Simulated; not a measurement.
All-electron atom: Ds in [Rn] 5f14 6d9 7s1 (a chosen configuration; the ground configuration is not known). Method: scalar-relativistic Kohn-Sham, exchange-only B88, spin-polarised, spherical densities, point nucleus; open shells are filled with parallel spins first (spin-orbit coupling, left out, can overturn this in heavy ions); computed with a radial shooting solver on a logarithmic mesh with Libxc functionals.

Unscreened Slater integrals over Kohn-Sham orbitals (hartree). They are taken over the spin-up orbitals.

integral      value
F0(6d,6d)   0.46417
F2(6d,6d)   0.23890
F4(6d,6d)   0.15715
F0(6d,7s)   0.38317
G2(6d,7s)   0.14260
F0(6d,6p)   0.55271
F2(6d,6p)   0.25766
G1(6d,6p)   0.28115
G3(6d,6p)   0.17591
F0(6d,5f)   0.59659
F2(6d,5f)   0.16515
F4(6d,5f)  0.080125
G1(6d,5f)  0.056179
G3(6d,5f)  0.049547
G5(6d,5f)  0.039685
F0(7s,7s)   0.34164
F0(7s,6p)   0.42141
G1(7s,6p)  0.045655
F0(7s,5f)   0.44018
G3(7s,5f)  0.016839
F0(6p,6p)   0.73012
F2(6p,6p)   0.39945
F0(6p,5f)   0.85683
F2(6p,5f)   0.34685
G2(6p,5f)   0.17133
G4(6p,5f)   0.13556
F0(5f,5f)    1.1994
F2(5f,5f)   0.61012
F4(5f,5f)   0.40620
F6(5f,5f)   0.30164

Derived for the open shells (J is the average intra-shell exchange parameter used in DFT+U). 6d: Racah B = F2/49 - 5 F4/441 = 0.003094 hartree, C = 35 F4/441 = 0.01247 hartree, C/B = 4.03, F4/F2 = 0.658, J = (F2 + F4)/14 = 0.02829 hartree.

Time and hardware: the run behind this took 0.37 s of wall time on one thread (processor not recorded).
